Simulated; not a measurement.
Reactions of C$_{3}$H$_{4}$MgO$_{3}$, SMILES `[OH][Mg-]1[O]C=CC=[O+]1`.

Calculated with an electronic-structure code (gas phase, PBE0-D4/def2-TZVP geometries, no zero-point term in ΔE). CCSD(T)/CBS adds triple-zeta CCSD(T) − MP2 to the extrapolated MP2 energy (def2 sets, frozen cores). This one scheme is used for every species, atoms too. For atomizations the MP2-based limit and the directly extrapolated one differ by several kJ/mol either way, and by 10 to 25 for some Ge, Se and Sn compounds, so smaller differences from it don't rank the levels. Double bonds are as drawn, so ΔE can hold a change between cis and trans. Functionals use def2-TZVPP. Open shells (•) are unrestricted, without spin–orbit coupling. Spin–orbit coupling would lower the free atoms: a little for C, O. Bonds to Br, Mg, Ti are less sure, by a few kJ/mol each and by 10 to 20 or more in all where they break to atoms, as the def2 sets lack core-valence functions. Scalar relativity is left out up to krypton. Each species was taken in one conformer, which may not be the lowest.

```csv
reaction,ωB97X-V (eV),HF/CBS(def2) (eV),r2SCAN-D4 (eV),ωB97M-V (eV),CCSD(T)/CBS(def2) (eV)
`[OH][Mg-]1[O]C=CC=[O+]1` + `C[O][Al]([CH3])[OH]` → `C[O][Mg][OH]` + `[CH3][Al-]1([OH])[O]C=CC=[O+]1`,0.26,0.30,0.25,0.26,0.29
`[OH][Mg-]1[O]C=CC=[O+]1` + `FBF` → `[OH][MgH]` + `F[B-]1(F)OC=CC=[O+]1`,1.04,1.29,1.06,1.01,1.21
`[OH][Mg-]1[O]C=CC=[O+]1` + `[F][Mg][O][SiH3]` → `[OH][Mg][O][SiH3]` + `[F][Mg-]1[O]C=CC=[O+]1`,-0.08,-0.10,-0.07,-0.07,-0.08
`[OH][Mg-]1[O]C=CC=[O+]1` + `[OH][Ti]([OH])([F])[F]` → `[OH][Mg][OH]` + `[OH][Ti-]1([F])([F])[O]C=CC=[O+]1`,1.10,1.18,1.05,1.07,1.00
`[OH][Mg-]1[O]C=CC=[O+]1` + H₂S → `[OH][Mg][SH]` + `O=C/C=C\O`,1.32,1.55,1.29,1.29,1.36
`[OH][Mg-]1[O]C=CC=[O+]1` → 3 C• + 4 H• + Mg (atom) + 3 O•,49.46,34.66,49.99,49.42,49.59
`[OH][Mg-]1[O]C=CC=[O+]1` + `[SiH3]N[SiH3]` → `[OH][Mg][N]([SiH3])[SiH3]` + `O=C/C=C\O`,1.75,2.08,1.70,1.73,1.70
`[OH][Mg-]1[O]C=CC=[O+]1` + HBr → `[OH][Mg][Br]` + `O=C/C=C\O`,0.50,0.58,0.49,0.49,0.56
```

Largest T1 diagnostic: 0.023, for `[OH][Ti-]1([F])([F])[O]C=CC=[O+]1`.

Wall-clock times of runs on species here (2 to 15 atoms): PBE0-D4/def2-TZVPP single point (20 runs), 0.25 to 13 s each on 2 to 4 threads, plus one NVIDIA H100 GPU for 2 of the runs; PBE0-D4/def2-TZVP vibrational analysis (20 runs), 2.9 s to 4.2 min each on 2 to 4 threads, plus one NVIDIA H100 GPU for 3 of the runs. They ran on various AMD EPYC, Arm Neoverse and Intel Xeon processors (where recorded). Some hosts and some GPUs were shared, and the program was a development build.
